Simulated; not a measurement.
Two members of one family (Series W(S)2X2), computed with an electronic-structure code in the gas phase; def2 core potentials for W, no spin–orbit coupling. Names give formal oxidation states. A dash marks a value that wasn't run or was left out as unsound. The structures are stationary points that may keep the symmetry of their start.

First: WS2(OMe)2 (singlet, charge 0, PBE-D4/def2-SVP geometry).

```xyz
13

W     0.282   -0.472    0.097
S    -0.411   -2.492   -0.230
S     2.292   -0.597    0.881
O    -0.827    0.371    1.344
C    -1.345    0.235    2.650
H    -1.904   -0.721    2.748
H    -2.035    1.081    2.849
H    -0.523    0.254    3.397
O     0.306    0.457   -1.527
C     0.921    0.465   -2.798
H     2.026    0.528   -2.693
H     0.557    1.348   -3.361
H     0.661   -0.458   -3.358
```

| level | HOMO (eV) | LUMO (eV) | gap (eV) | vertical IE (eV) | vertical triplet (eV) |
| --- | --- | --- | --- | --- | --- |
| PBE-D4/def2-SVP | -5.71 | -2.97 | 2.74 | – | – |
| PBE-D4/def2-TZVP | -5.74 | -3.05 | 2.69 | 8.39 | 2.51 |
| PBE0-D4/def2-SVP | -6.84 | -2.39 | 4.45 | – | – |
| PBE0-D4/def2-TZVP | -6.82 | -2.42 | 4.40 | 8.55 | 2.32 |
| CAM-B3LYP-D4/def2-TZVP | -7.97 | -1.40 | 6.57 | – | – |

Metal–donor distances: 2 × S 2.16 Å, 2 × O 1.87 Å.

Second: WS2(NMe2)2 (singlet, charge 0, PBE-D4/def2-SVP geometry).

Cartesian coordinates in Å:
```
W -1.118 0.537 -0.505
S -2.449 -0.527 -1.845
S -1.788 2.554 -0.076
N 0.662 0.627 -1.313
C 1.580 1.758 -1.274
C 1.230 -0.548 -1.964
H 2.503 1.507 -0.700
H 1.098 2.634 -0.802
H 1.893 2.040 -2.306
H 0.500 -1.380 -1.988
H 1.514 -0.314 -3.017
H 2.145 -0.899 -1.432
N -0.988 -0.467 1.171
C -0.435 0.157 2.367
C -1.305 -1.877 1.355
H -1.155 0.079 3.215
H -0.228 1.229 2.195
H 0.514 -0.340 2.678
H -1.757 -2.299 0.439
H -0.391 -2.466 1.605
H -2.025 -2.006 2.196
```

Question: What does the change do? Estimate second minus first.

Answer: 
| level | Δ HOMO (eV) | Δ LUMO (eV) | Δ gap (eV) | Δ vertical IE (eV) | Δ vertical triplet (eV) |
| --- | --- | --- | --- | --- | --- |
| PBE-D4/def2-SVP | 0.40 | -0.04 | -0.43 | – | – |
| PBE-D4/def2-TZVP | 0.37 | -0.04 | -0.40 | -0.74 | -0.16 |
| PBE0-D4/def2-SVP | 0.36 | -0.01 | -0.37 | – | – |
| PBE0-D4/def2-TZVP | 0.33 | -0.01 | -0.34 | -0.64 | 0.06 |
| CAM-B3LYP-D4/def2-TZVP | 0.28 | -0.01 | -0.29 | – | – |

Metal–donor distances: 2 × S 2.17 Å, 2 × N 1.96 Å.

Cost: 22 timed runs behind this (inputs of 13 to 21 atoms) took 2.8 to 36 s of wall time each (median 9.3 s), on 2 to 4 threads of AMD EPYC 7R13 or Intel Xeon Platinum 8259CL, plus one NVIDIA H100 GPU for 12 of the runs. Among them: PBE-D4/def2-SVP single point (2 runs), 2.8 to 6 s each on 2 to 4 threads, plus one NVIDIA H100 GPU for one of the runs; PBE-D4/def2-SVP relaxation (2 runs), 22 to 36 s each on 2 to 4 threads, plus one NVIDIA H100 GPU for one of the runs. Launch command of the longest: `dft run in.yaml --threads 2 --pin off --events-out ev --progress --plain --max-ram 20480MiB --backend cuda --devices 0, --max-vram 18GiB`. This isn't a like-for-like benchmark. The hosts and some GPUs were shared, and the program was a development build.
